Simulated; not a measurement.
Gas-phase reaction R1 → P1, each structure at its B3LYP-D3(BJ)/def2-TZVP stationary point, reached from a drawn start; harmonic modes at that level show minima.
R1, C4H5 (SMILES [CH]=CC=C) (charge 0, multiplicity 2):
```xyz
9

C     -1.860    -0.824    -0.267
C     -0.584    -0.529    -0.358
C      0.115     0.469     0.441
C      1.415     0.738     0.316
H     -2.562    -1.495    -0.734
H      0.025    -1.067    -1.092
H     -0.482     1.005     1.170
H      2.034     0.216    -0.405
H      1.899     1.487     0.928
```
P1, C4H5 (SMILES [CH2]C#CC) (charge 0, multiplicity 2):
```xyz
9

C      1.7295     0.1061     0.4739
C      0.3356     0.0197     0.0821
C     -0.8425    -0.0521    -0.2361
C     -2.1576    -0.1324    -0.5934
H      2.2754    -0.7989     0.1963
H      1.8262     0.2301     1.5571
H      2.2221     0.9581    -0.0008
H     -2.7157     0.7530    -0.8672
H     -2.6729    -1.0836    -0.6118
```

P less R. No zero-point or thermal terms; open shells are unrestricted. One arrangement of each flexible species, with no search for the lowest.

Cores are frozen in the correlated methods. CBS: X⁻³ extrapolation of the correlation energy, Hartree–Fock from the larger set.

Codes used: the program with Gaussian orbitals. No computed number here is a measurement.

Q: Estimate the reaction energy that MP2/CBS(cc-pVTZ, cc-pVQZ) returns for this input.

A: -21.8 kcal/mol

Q: Give the reaction energy at the level MP2/CBS(cc-pVTZ, cc-pVQZ) + ΔCCSD(T)/cc-pVTZ.

A: -13.0 kcal/mol

Q: Give the reaction energy at the level MP2/cc-pVQZ.

A: -21.5 kcal/mol

Doubts at one or more of the structures used: a spin-contaminated determinant (MP2/cc-pVQZ, MP2/CBS(cc-pVTZ, cc-pVQZ), MP2/CBS(cc-pVTZ, cc-pVQZ) + ΔCCSD(T)/cc-pVTZ).
